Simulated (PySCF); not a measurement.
## Structure from NMR data

An unknown has the formula C₆H₆NOP. Its calculated NMR data are:

1H NMR (300 MHz, computed): δ 9.95 (m, 1H), 9.09 (m, 1H), 7.67 (m, 1H), 2.80 (s, 3H).

13C{1H} NMR (computed): δ 206.6 (C), 197.9 (C), 180.2 (CH), 150.5 (CH), 129.8 (CH), 26.7 (CH3).

PySCF calculation with geometry: GFN2-xTB and shielding tensors at PBE0/pcSseg-1 (GIAO); isolated molecule, averaged over atoms made equivalent by symmetry, fast rotation or ring inversion, one conformer, non-relativistic Hamiltonian.

Chemical shifts δ = σref − σ; 1H, 13C against TMS, all at this level.

Q: Which of these isomers gave the spectra?
A. CC(=O)c1cncpc1
B. CC(=O)c1ncccp1
C. CC(=O)c1cpccn1

A: B. 

1. 6 carbon signals for 6 carbons: no two carbons are equivalent.
2. Carbon types of the structure: 2 × C, 3 × CH, 1 × CH3, which accounts for all hydrogens.
3. δC 206.6: ketone carbonyl carbon; the double bond to the heteroatom, with no lone-pair donor beside it, deshields it most.
4. δC 180.2, 129.8: aromatic CH.
5. δC 150.5: aromatic CH next to a ring nitrogen; the adjacent pyridine-type nitrogen withdraws density from it.
6. δH 9.95, 7.67: hydrogen on an aromatic CH; ring-current deshielding.
7. δH 9.09: hydrogen on an aromatic CH next to a ring nitrogen; ring current plus the neighbouring ring nitrogen.

The others: CC(=O)c1cpccn1 has carbons computed at 206.0, 162.2, 156.4, 156.3, 154.8, 29.8; CC(=O)c1cncpc1 has carbons computed at 199.2, 196.4, 177.7, 152.4, 130.5, 28.3.

Splittings by 31P in the carbon and heteronuclear signals aren't shown, as no couplings were computed. Shifts are as computed. Against solution values, carbons near 30 ppm lie about +3 ppm off and those near 130 ppm about +5 ppm. Of 1211 compounds with measured shifts, 218 miss one by over three times the rms of a fit or turn the order of signals round; such compounds aren't used in these exercises. No couplings were computed; multiplicities are counted from neighbouring protons, with m where these are inequivalent, close in shift, in a saturated or five-membered ring or joined by F or P, and br s for small geminal =CH2 splittings.

Timing: 3 timed runs behind this (PBE0/pcSseg-1 NMR shielding; inputs of 15 atoms) needed 31 to 61 s of wall time each, on one thread of Arm Neoverse N1 or Arm Neoverse V1 (where recorded). Some hosts were shared with other jobs, which can slow a run.
